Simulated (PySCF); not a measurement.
# A survey of $^{31}$P NMR shifts

Method: coordinates at the GFN2-xTB level, σ from GIAO-PBE0/pcSseg-1, in PySCF 2.14 (a single conformation, non-relativistic, no solvent, one averaged value for each set of equivalent atoms).

Shieldings were converted by a linear fit to measured shifts: $^{31}$P (scatter 18.1 ppm rms vs H3PO4, solution or neat liquid). A few per cent of atoms miss by over 2 rms, more outside the fitted compound classes.

Q: Give the $^{31}$P shifts of `C=C[C@@H]1CC[P@H]1=O`, `C=C[P@](=S)(C1CC1)C(F)(F)F`.

A: 
```csv
compound,environment,δ (ppm)
C=C[C@@H]1CC[P@H]1=O,"phosphorus bonded to 2 C, O, H, in a 4-membered ring",8.8
C=C[P@](=S)(C1CC1)C(F)(F)F,"phosphorus bonded to 3 C, S",44.2
```

Q: Match the shifts 46.9, 13.8, -3.8, -95.7, -202.2 ppm to `CCC[PH](=O)CCC`, `C=CP1(=O)CCC1`, `CC[C@@H](C)[P@@](C)(=O)O`, `CC[C@@H](C)P=C=O`, `CPC`.

A: 46.9: CC[C@@H](C)[P@@](C)(=O)O (phosphorus bonded to 2 C, 2 O); 13.8: C=CP1(=O)CCC1 (phosphorus bonded to 3 C, O, in a 4-membered ring); -3.8: CCC[PH](=O)CCC (phosphorus bonded to 2 C, O, H); -95.7: CPC (phosphorus bonded to 2 C, H); -202.2: CC[C@@H](C)P=C=O (phosphorus bonded to 2 C).

Time and hardware: 7 timed runs behind this (PBE0/pcSseg-1 NMR shielding; inputs of 10 to 23 atoms) needed 6.1 s to 2.5 min of wall time each (median 42 s), on one thread of various AMD EPYC and Arm Neoverse processors (where recorded). Some hosts were shared, so the times are rough.
